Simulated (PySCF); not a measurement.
Peak assignment

Geometry:
| atom | x (Å) | y (Å) | z (Å) |
| --- | --- | --- | --- |
| C1 | 2.930 | 0.275 | -0.331 |
| C2 | 1.732 | 0.117 | 0.205 |
| F3 | 1.646 | -0.041 | 1.557 |
| Si4 | 0.043 | 0.076 | -0.651 |
| Si5 | -1.512 | -1.551 | 0.041 |
| O6 | -2.442 | -0.256 | 0.512 |
| Si7 | -1.739 | 1.242 | 0.352 |
| H8 | 3.025 | 0.402 | -1.392 |
| H9 | 3.833 | 0.283 | 0.257 |
| H10 | 0.377 | 0.262 | -2.077 |
| H11 | -1.295 | -2.370 | 1.230 |
| H12 | -2.307 | -2.273 | -0.950 |
| H13 | -2.656 | 2.027 | -0.470 |
| H14 | -1.636 | 1.805 | 1.696 |

[PySCF: PBE0/pcSseg-1 with gauge-including orbitals; coordinates at the GFN2-xTB level; one conformer; gas phase; non-relativistic Hamiltonian; averaged over atoms made equivalent by symmetry, fast rotation or ring inversion]

Chemical shifts δ = σref − σ; ¹³C (186.93 ppm) and ¹H (31.72 ppm) against TMS, all at this level.

Question: Assign these signals to the numbered atoms. ¹³C{¹H} NMR (computed): δ 179.5, 115.1.

Answer: 
179.5 → C2, fully substituted alkene carbon
115.1 → C1, terminal =CH2 carbon: the olefinic region

Question: Assign these signals to the numbered atoms. ¹H NMR (600 MHz, computed): δ 6.05 (m, 2H), 5.91 (m, 2H), 5.63 (m, 1H), 5.58 (m, 1H), 5.12 (m, 1H).

Answer: 
| δ (ppm) | atoms | environment | reason |
| --- | --- | --- | --- |
| 6.05 | H11/H14 | hydrogen on a silicon bonded to O, Si, in a 4-membered ring | – |
| 5.91 | H12/H13 | hydrogen on a silicon bonded to O, Si, in a 4-membered ring | – |
| 5.63 | H9 | hydrogen on a terminal =CH2 carbon | olefinic region |
| 5.58 | H10 | hydrogen on a silicon bonded to C, 2 Si, in a 4-membered ring | – |
| 5.12 | H8 | hydrogen on a terminal =CH2 carbon | olefinic region |

H9 and H10 lie closer than the usual error of such a calculation, so a measured spectrum could show them in the other order.

Splittings by ¹⁹F in the carbon and heteronuclear signals aren't shown, as no couplings were computed. Shifts are as computed. Against solution values, carbons near 30 ppm lie about +3 ppm off and those near 130 ppm about +5 ppm. Of 1211 compounds with measured shifts, 218 miss one by over three times the rms of a fit or turn the order of signals round; such compounds aren't used in these exercises. Multiplicities follow the n + 1 count of equivalent neighbours, as no J values were calculated; m marks all less simple cases, F and P coupling included.

The PBE0/pcSseg-1 NMR shielding run behind this (14 atoms in its input) took 37 s of wall time on one thread of Arm Neoverse V1, with a peak memory of 0.73 GiB. The host was shared with other jobs.
